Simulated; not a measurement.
`[CH3][Sn]([NH2])([OH])[F]` + H–F → `[CH3][Sn]([NH2])([F])[F]` + H₂O at 700 K and 1 bar (ligand exchange at the Sn–O bond).

Computed with an electronic-structure code on PBE0-D4/def2-TZVP structures; ΔE is electronic, products minus reactants. CCSD(T)/CBS adds triple-zeta CCSD(T) − MP2 to the extrapolated MP2 energy (def2 sets, frozen cores). This one scheme is used for every species. Elements past krypton have def2 core potentials. For Sn outer-core shells are correlated without core-valence functions, which leaves a few kJ/mol of doubt a bond. One conformer a species, not always the lowest.

| species | CCSD(T)/CBS energy (Eh) | H − E (kJ/mol) | S (J/(mol·K)) |
| --- | --- | --- | --- |
| `[CH3][Sn]([NH2])([OH])[F]` | -485.44180 | 292.3 | 533.6 |
| H–F | -100.39570 | 45.2 | 198.5 |
| `[CH3][Sn]([NH2])([F])[F]` | -509.47039 | 256.0 | 522.0 |
| H₂O | -76.37941 | 80.5 | 218.4 |

H − E and S are ideal-gas, rigid-rotor, harmonic terms from PBE0-D4/def2-TZVP, for one conformer and one mirror image of each species. 1 Eh = 2625.50 kJ/mol, R = 8.31446 J/(mol·K).

Task: By hand: ΔE, ΔH, ΔS and ΔG.

Result: ΔE = (-509.47039) + (-76.37941) − (-485.44180) − (-100.39570) = -0.01230 Eh = -32.3 kJ/mol. Δ(H − E) = 256.0 + 80.5 − 292.3 − 45.2 = -1.0, so ΔH = -33.3 kJ/mol. ΔS = 522.0 + 218.4 − 533.6 − 198.5 = 8.3 J/(mol·K). ΔG = -33.3 − 700 × (8.3)/1000 = -39.1 kJ/mol.

Task: By hand: the equilibrium constant, and the temperature at which ΔG would vanish if ΔH and ΔS stayed fixed.

Result: log₁₀ K = −ΔG/(RT ln 10) = 2.9. ΔH and −TΔS have one sign here, so there is no such temperature.

The number of gas molecules stays the same, so ΔS is small and ΔH decides. A doubt of 5 kJ/mol in ΔE shifts log₁₀ K by 0.4 here. Other conformers and mirror images would add mixing entropy, several J/(mol·K) or more a flexible species. Modes under 60 cm⁻¹, often nearly free rotors, make the harmonic entropy too high. These are equilibria of isolated gas molecules and say nothing of rates. Largest T1 diagnostic: 0.013 (customary marks: 0.02 for closed shells, 0.045 for open ones).

ΔS is within the doubt of such terms, so its sign, and with it that verdict, could turn.

Wall-clock times of runs on species here (2 to 11 atoms): PBE0-D4/def2-TZVP vibrational analysis (4 runs), 0.8 s to 2.1 min each; PBE0-D4/def2-TZVP relaxation (4 runs), 0.76 to 75 s each. They ran on 2 to 4 threads of AMD EPYC 9R45 or Intel Xeon Platinum 8488C (where recorded). Some hosts were shared, and the program was a development build.
